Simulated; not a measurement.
Consider the formal exchange of groups at the Se–C bond: `N=C([SiH3])[SeH]` + `FC1C[SiH2]1` → `FC1([SeH])C[SiH2]1` + `N=C[SiH3]`.

Computed with an electronic-structure code on PBE0-D4/def2-TZVP structures; ΔE is electronic, products minus reactants. CCSD(T)/CBS adds triple-zeta CCSD(T) − MP2 to the extrapolated MP2 energy (def2 sets, frozen cores). DFT in def2-TZVPP. B3LYP here is the variant with VWN-RPA as its local correlation; programs differ in this. For Se outer-core shells are correlated without core-valence functions, which leaves a few kJ/mol of doubt a bond. Scalar relativity is left out up to krypton. Each species was taken in one conformer, which may not be the lowest.

```tsv
level	ΔE (kJ/mol)
PBE-D4	25.8
B3LYP-D4	22.1
ωB97M-V	16.1
PBE	26.1
B3LYP	22.6
HF/def2-TZVPP	13.9
HF/CBS(def2)	14.1
MP2/CBS(def2)	16.1
```

Question: What does CCSD(T)/CBS give? (Best estimate.)

Answer: the program gave: +15.1 kJ/mol. The listed levels differ from it by 10.7, 7.0, 1.0, 11.0, 7.5, -1.2, -1.0, 1.0 kJ/mol.

Largest T1 diagnostic among the species: 0.012.

From PBE to PBE0 (25 % exact exchange), in def2-TZVPP and without D4, ΔE moves by −3.4 kJ/mol.

CCSD(T)/CBS has its own doubt, a few kJ/mol and more with outer-core shells, so smaller differences from it don't rank the levels.

Wall-clock times of runs on species here (8 to 10 atoms): PBE-D4/def2-TZVPP single point (4 runs), 1.6 to 3.2 s each; PBE0-D4/def2-TZVP vibrational analysis (3 runs), 52 s to 3.4 min each. They ran on 2 to 4 threads of Arm Neoverse V1 or Arm Neoverse V2 (where recorded). Some hosts were shared, and the program was a development build.
